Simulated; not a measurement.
Program: an electronic-structure code.

Input:

```yaml
crystal:
  periodic: [false, false, false]
  atoms:
    - { symbol: Al, position_ang: [-0.047878, 0.022118, -0.175188] }
    - { symbol: O, position_ang: [-0.735617, -0.213621, 1.323787] }
    - { symbol: Si, position_ang: [-1.40089, -0.461917, 2.81277] }
    - { symbol: H, position_ang: [-2.561092, -1.414993, 2.701579] }
    - { symbol: H, position_ang: [-0.373383, -1.045748, 3.745676] }
    - { symbol: H, position_ang: [-1.888525, 0.847539, 3.373348] }
    - { symbol: F, position_ang: [1.584807, 0.076592, -0.36254] }
    - { symbol: F, position_ang: [-0.980422, 0.209329, -1.516433] }
basis:
  gaussian: { orbitals: def2-SVP }
hamiltonian:
  xc: lda
md:
  timestep: 0.5
  n_steps: 25
  ensemble: nve
  temperature: 3000.0
  initial_velocities: maxwell_boltzmann
  seed: 894898
  friction: 0.02
  temperature_schedule: [{ n_steps: 10, end_temperature: 100.0 }]
```

Run as:

```bash
$ dft run input.yaml --threads 1 --pin off --max-ram 2048MiB --backend cpu --events-out ev --progress --plain --runs-dir out
```

Problem. Does this input run?

Solution. The input was rejected before any iteration.

```
Error: invalid value for `md.friction`: only applies to ensemble: nvt_langevin or npt_langevin — drop it or switch ensemble
```

Cost: the LDA/def2-SVP dynamics run behind this (8 atoms in its input) lasted 0.03 s of wall time on one thread of Arm Neoverse V1. The host was shared, and the program was a development build.
